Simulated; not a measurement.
Results of a calculation; reference values are marked as such.
The lanthanum ion La+, 56 electrons, occupied as [Xe] 5d2. Code: a radial shooting solver on a logarithmic mesh with Libxc functionals. Model: scalar-relativistic Kohn-Sham, BLYP, spin-unpolarised, spherical densities, finite nucleus; Fermi nuclear charge, rms radius 4.855 fm.

Unscreened Slater integrals over Kohn-Sham orbitals (eV).

| integral | value |
|---|---|
| F0(5d,5d) | 8.4329 |
| F2(5d,5d) | 4.2852 |
| F4(5d,5d) | 2.7927 |
| F0(5d,5p) | 10.088 |
| F2(5d,5p) | 4.5934 |
| G1(5d,5p) | 5.1681 |
| G3(5d,5p) | 3.1704 |
| F0(5d,5s) | 10.428 |
| G2(5d,5s) | 3.1197 |
| F0(5d,4d) | 11.225 |
| F2(5d,4d) | 1.9766 |
| F4(5d,4d) | 0.79333 |
| G0(5d,4d) | 0.41081 |
| G2(5d,4d) | 0.49050 |
| G4(5d,4d) | 0.40313 |
| F0(5p,5p) | 13.502 |
| F2(5p,5p) | 7.2609 |
| F0(5p,5s) | 14.448 |
| G1(5p,5s) | 9.6437 |
| F0(5p,4d) | 16.896 |
| F2(5p,4d) | 4.8321 |
| G1(5p,4d) | 1.3844 |
| G3(5p,4d) | 1.3417 |
| F0(5s,5s) | 15.683 |
| F0(5s,4d) | 19.162 |
| G2(5s,4d) | 2.1562 |
| F0(4d,4d) | 31.927 |
| F2(4d,4d) | 16.258 |
| F4(4d,4d) | 10.868 |

Derived for the open shells (J is the average intra-shell exchange parameter used in DFT+U). 5d: Racah B = F2/49 - 5 F4/441 = 0.05579 eV, C = 35 F4/441 = 0.2216 eV, C/B = 3.97, F4/F2 = 0.652, J = (F2 + F4)/14 = 0.5056 eV.

Time and hardware: the calculation behind this took 0.08 s of wall time on one thread (processor not recorded).
